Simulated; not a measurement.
Valence configurations of Fm+ (all share [Rn]). Calculated with a radial shooting solver on a logarithmic mesh with Libxc functionals: Dirac Kohn-Sham, LDA (Slater exchange, Perdew-Wang correlation), spin-unpolarised, spherical densities, point nucleus; open shells fill j = l - 1/2 first. Energies are relative to 5f12 7s1; eigenvalues in eV.

valence           E (eV)  e(5f5/2)  e(5f7/2)  e(6d3/2)  e(7p1/2)  e(7s1/2)
5f12.5 7s0.5      -0.050   -10.258    -8.352         -         -    -9.135
5f12 7s1           0.000   -12.879   -10.919         -         -    -9.894
5f11.5 7s1 7p0.5   2.973   -16.281   -14.266         -    -7.033   -10.975
5f11 7s2           3.089   -18.674   -16.606         -         -   -11.331
5f12 7p1           3.710   -14.060   -12.096         -    -6.859         -
5f11 6d1 7s1       5.398   -17.162   -15.099    -8.240         -   -10.694
5f11 7s1 7p1       7.268   -19.805   -17.734         -    -7.760   -11.988
5f11 7p2          11.548   -20.887   -18.814         -    -8.259         -
5f10.5 7s1 7p1.5  12.971   -23.424   -21.298         -    -8.437   -12.953
5f10 6d2 7s1      13.786   -21.546   -19.383    -9.435         -   -11.329

NIST lists [Rn] 5f12 7s1 as the ground configuration; this level of theory puts 5f12.5 7s0.5 lower, by 0.050 eV. The energies are those of spherical spin-averaged densities, not of single terms.

Timing: 10 timed runs behind this took 0.24 to 0.27 s of wall time each (median 0.25 s), on one thread (processor not recorded).
